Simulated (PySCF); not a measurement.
Species: C₅H₁₂Si.
SMILES: `CC(C)=CC[SiH3]`

All values: wB97X-D/def2-SVPD (PySCF, non-relativistic), on one gas-phase PBE0-D3(BJ)/def2-SVP geometry that isn't relaxed in the solvent. The solvent is an IEF-PCM continuum (van der Waals radii × 1.2), and excitations are vertical TDDFT with non-equilibrium linear response and a frozen core. Specific hydrogen bonds and non-electrostatic terms are outside this model.

Gas-phase singlets (H = HOMO, L = LUMO):

```tsv
state	E (eV)	λ (nm)	f	leading configurations
S1	6.338	196	0.077	H→L 67%, H→L+1 20%
S2	6.499	191	0.391	H→L+1 71%, H→L 21%
S3	7.088	175	0.020	H→L+2 67%, H→L+4 12%
S4	7.371	168	0.011	H→L+3 53%, H→L+6 26%
S5	7.412	167	0.006	H→L+4 44%, H→L+3 22%
```

**Question.** Give the list for cyclohexane (ε = 2.017), n² = 2.04.

**Answer.** 
| state | E (eV) | λ (nm) | f | leading configurations | change by rank (eV) |
| --- | --- | --- | --- | --- | --- |
| S1 | 6.285 | 197 | 0.306 | H→L 84%, H→L+2 10% | -0.053 |
| S2 | 6.400 | 194 | 0.269 | H→L+1 89% | -0.099 |
| S3 | 7.075 | 175 | 0.026 | H→L+2 44%, H→L+3 28% | -0.013 |
| S4 | 7.352 | 169 | 0.016 | H→L+3 55%, H→L+6 17% | -0.019 |
| S5 | 7.437 | 167 | 0.009 | H→L+4 33%, H→L+5 30% | +0.025 |

**Question.** What are the lowest 5 singlets in chloroform (ε = 4.711)?

**Answer.** 
```csv
state,E (eV),λ (nm),f,leading configurations,change by rank (eV)
S1,6.282,197,0.330,"H→L 84%, H→L+2 12%",-0.056
S2,6.398,194,0.248,H→L+1 89%,-0.101
S3,7.083,175,0.026,"H→L+3 36%, H→L+2 35%",-0.005
S4,7.355,169,0.018,"H→L+3 51%, H→L+2 25%",-0.016
S5,7.475,166,0.010,"H→L+5 40%, H→L+6 22%",+0.063
```

**Question.** How do the frontier levels move from gas to chloroform?

**Answer.** 
```
orbital  gas (eV)  solvent (eV)  change (eV)
 LUMO+2      2.71          2.75        +0.04
 LUMO+1      2.19          2.27        +0.08
   LUMO      1.94          2.00        +0.06
   HOMO     -8.26         -8.19        +0.07
 HOMO-1    -11.11        -11.04        +0.07
 HOMO-2    -11.20        -11.17        +0.03
 HOMO-3    -11.38        -11.33        +0.05
```

The HOMO–LUMO gap goes from 10.20 to 10.20 eV. Rows go by rank; for LUMO+2 the atom shares or the degeneracy differ between the runs, so the row needn't follow one orbital.

Shape of the structure used: `[CH3:1][C:2]([CH3:3])=[CH:4][CH2:5][SiH3:6]`: C2–C4–C5–Si6 -95°.

Cost: 3 timed runs behind this (TDDFT wB97X-D/def2-SVPD; inputs of 18 atoms) took 75 to 81 s of wall time each, on one thread (processor not recorded).
